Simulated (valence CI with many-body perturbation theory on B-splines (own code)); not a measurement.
## Rf98+: E2, M1, M2 decay

Calculated by valence CI with perturbative core correlation (CI+MBPT): four valence electrons over a frozen Dirac-Fock core [He], a basis of 11 s, 11 p, 9 d, 7 f, 5 g, 2 h, 1 i functions for each j, with the one-electron correlation potential Σ1, the two-electron term Σ2, the three-electron term Σ3, Breit, model QED; selected CI, second order for the rest (own B-spline code, finite nucleus).

The last digits are not significant, and no measured levels were compared; by estimate large intervals hold to a few tenths of a per cent, small ones and those within an open d or f shell to about a per cent.

Lines 1 to 35 of 35 in falling wavelength, among levels below 33673 eV, chosen from the decays that carry over 1 % of a level's rate. Wavelengths and rates use the calculated energies. Electric multipoles are in the length gauge, E1 and E2 with the static RPA response of the core. S is in atomic units (e²a₀⁴ for E2 and M2, e²a₀⁶ for E3), for M1 in squared Bohr magnetons. Weak lines are less certain than strong ones. Lines between different terms over intervals too small for the method are left out, as are lines whose strength nearly cancels.

Levels are named by their leading jj configuration (3d3/2^4 stands for four electrons in 3d with j = 3/2), which in mixed levels can hold well under half, so a name can repeat and another be missing. Letters in brackets count levels of one name in rising energy.

```csv
λ vac (Å),Upper,Lower,Type,A (s⁻¹),S (a.u.)
1.666,(2s 2p1/2 2p3/2^2) J=2 [a],(2s 2p1/2^2 2p3/2) J=2,M1,2.57e+12,2.20e+00
1.660,(2s^2 2p1/2 2p3/2) J=1,(2s^2 2p1/2^2) J=0,M1,2.24e+12,1.14e+00
1.657,(2s^2 2p1/2 2p3/2) J=2,(2s^2 2p1/2^2) J=0,E2,5.63e+10,3.14e-06
1.644,(2s^2 2p3/2 3p1/2) J=1,(2s^2 2p1/2 3p1/2) J=0,M1,1.15e+12,5.68e-01
1.641,(2s^2 2p3/2^2) J=2,(2s^2 2p1/2 2p3/2) J=2,M1,1.72e+12,1.41e+00
1.641,(2s^2 2p3/2^2) J=2,(2s^2 2p1/2 2p3/2) J=2,E2,1.03e+11,5.47e-06
1.638,(2s^2 2p3/2^2) J=2,(2s^2 2p1/2 2p3/2) J=1,M1,1.71e+12,1.39e+00
1.622,(2s^2 2p3/2 3p1/2) J=2,(2s^2 2p1/2 3p1/2) J=1,M1,1.74e+12,1.38e+00
1.618,(2s^2 2p3/2^2) J=0,(2s^2 2p1/2 2p3/2) J=2,E2,1.57e+11,1.55e-06
1.616,(2s^2 2p3/2^2) J=0,(2s^2 2p1/2 2p3/2) J=1,M1,3.54e+12,5.54e-01
1.549,(2s 2p1/2^2 2p3/2) J=2,(2s^2 2p1/2^2) J=0,M2,1.31e+10,5.21e-07
0.7248,(2s 2p1/2^2 3p1/2) J=0,(2s 2p1/2^2 2p3/2) J=1,M1,2.31e+12,3.26e-02
0.7197,(2s^2 2p3/2 3p1/2) J=2,(2s^2 2p3/2^2) J=0,E2,3.97e+12,3.43e-06
0.7197,(2s^2 2p3/2 3p1/2) J=1,(2s^2 2p3/2^2) J=0,M1,7.64e+11,3.17e-02
0.7189,(2s^2 2p1/2 3p1/2) J=1,(2s^2 2p1/2 2p3/2) J=2,E2,1.02e+13,5.27e-06
0.7189,(2s^2 2p1/2 3p1/2) J=1,(2s^2 2p1/2 2p3/2) J=2,M1,1.96e+12,8.12e-02
0.7186,(2s 2p1/2^2 3p1/2) J=0,(2s 2p1/2^2 2p3/2) J=2,E2,2.05e+13,3.50e-06
0.7184,(2s^2 2p1/2 3p1/2) J=1,(2s^2 2p1/2 2p3/2) J=1,E2,1.03e+13,5.25e-06
0.7184,(2s^2 2p1/2 3p1/2) J=1,(2s^2 2p1/2 2p3/2) J=1,M1,3.95e+11,1.63e-02
0.7153,(2s^2 2p3/2 3p1/2) J=2,(2s^2 2p3/2^2) J=2,E2,1.44e+13,1.20e-05
0.7153,(2s^2 2p3/2 3p1/2) J=2,(2s^2 2p3/2^2) J=2,M1,1.17e+12,7.96e-02
0.7152,(2s^2 2p3/2 3p1/2) J=1,(2s^2 2p3/2^2) J=2,E2,1.03e+13,5.16e-06
0.7152,(2s^2 2p3/2 3p1/2) J=1,(2s^2 2p3/2^2) J=2,M1,1.95e+12,7.93e-02
0.7148,(2s^2 2p1/2 3p1/2) J=0,(2s^2 2p1/2 2p3/2) J=2,E2,2.05e+13,3.41e-06
0.7143,(2s^2 2p1/2 3p1/2) J=0,(2s^2 2p1/2 2p3/2) J=1,M1,2.28e+12,3.08e-02
0.6413,(2s 2p1/2^2 3p3/2) J=2,(2s 2p1/2^2 2p3/2) J=1,E2,3.28e+12,1.59e-06
0.6365,(2s 2p1/2^2 3p3/2) J=2,(2s 2p1/2^2 2p3/2) J=2,E2,8.00e+12,3.73e-06
0.6360,(2s^2 2p1/2 3p3/2) J=2,(2s^2 2p1/2 2p3/2) J=2,E2,8.20e+12,3.81e-06
0.6359,(2s^2 2p1/2 3p3/2) J=1,(2s^2 2p1/2 2p3/2) J=2,E2,5.88e+12,1.64e-06
0.6356,(2s^2 2p1/2 3p3/2) J=2,(2s^2 2p1/2 2p3/2) J=1,E2,3.55e+12,1.64e-06
0.6355,(2s^2 2p1/2 3p3/2) J=1,(2s^2 2p1/2 2p3/2) J=1,E2,5.92e+12,1.64e-06
0.4596,(2s^2 2p1/2 3p3/2) J=2,(2s^2 2p1/2^2) J=0,E2,1.20e+13,1.10e-06
0.4596,(2s^2 2p1/2 3p3/2) J=1,(2s^2 2p1/2^2) J=0,M1,1.83e+12,1.97e-02
0.4494,(2s 2p1/2^2 3d3/2) J=2,(2s^2 2p1/2^2) J=0,E2,8.67e+13,7.10e-06
0.4413,(2s 2p1/2^2 3d5/2) J=2,(2s^2 2p1/2^2) J=0,E2,1.46e+14,1.09e-05
```

The calculation behind this needed 2.7 min of wall time on one thread of Arm Neoverse V1. The host was shared, so the time is rough.
